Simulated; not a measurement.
Program: an electronic-structure code. Geometries: PBE0-D4/def2-TZVP. ΔE: electronic, gas phase. CBS: MP2 limit from def2 TZ/QZ plus the TZ coupled-cluster correction, frozen cores. This one scheme is used for every species. DFT in def2-TZVPP. B3LYP here is the variant with VWN-RPA as its local correlation; programs differ in this. One conformer a species, not always the lowest.

Reaction (ligand exchange at the Al–Cl bond): `[AlH2][Cl]` + `OC[SiH2][SiH3]` → `[AlH2][O]C[SiH2][SiH3]` + HCl

| level | ΔE (kJ/mol) | difference from CCSD(T)/CBS |
| --- | --- | --- |
| PBE-D4 | 28.8 | 1.4 |
| r2SCAN-D4 | 29.2 | 1.8 |
| PBE0-D4 | 31.9 | 4.5 |
| ωB97M-V | 28.2 | 0.8 |
| B2PLYP | 25.5 | -1.9 |
| PBE | 32.3 | 4.9 |
| r2SCAN | 30.5 | 3.1 |
| PBE0 | 35.1 | 7.7 |
| B3LYP | 27.5 | 0.1 |
| HF/def2-TZVPP | 34.9 | 7.5 |
| MP2/def2-TZVPP | 24.5 | -2.9 |
| HF/def2-QZVPP | 33.7 | 6.3 |
| MP2/def2-QZVPP | 26.1 | -1.3 |
| SCS-MP2/def2-QZVPP | 25.5 | -1.9 |
| HF/CBS(def2) | 33.5 | 6.1 |
| CCSD/CBS(def2) | 28.4 | 1.0 |
| CCSD(T)/CBS | 27.4 | 0 |

Largest T1 diagnostic among the species: 0.014.

In def2-TZVPP, CCSD(T) changes the Hartree–Fock value by −11.1 kJ/mol (the triples alone add −1.0 kJ/mol) and MP2 changes it by −10.5 kJ/mol. The D4 term adds −5.5 kJ/mol with B3LYP and −3.3 kJ/mol with PBE0; it sums over pairs of atoms, weighted by their polarisabilities, and B3LYP, whose exchange is more repulsive, gets the larger term.

CCSD(T)/CBS has its own doubt, a few kJ/mol and more with outer-core shells, so smaller differences from it don't rank the levels.

Wall times of runs on species here (2 to 14 atoms): B97M-V/def2-TZVPP single point (2 runs), 0.7 to 1.6 s each; PBE0-D4/def2-TZVP vibrational analysis (2 runs), 1.5 to 2.9 s each; wB97M-V/def2-TZVPP single point (4 runs), 0.8 to 18 s each; CCSD(T)/def2-TZVPP single point (4 runs), 0.25 s to 17 min each. They ran on 2 to 4 threads of Arm Neoverse V1 or Arm Neoverse V2 (where recorded). Some hosts were shared, so the times are rough. The program was a development build.
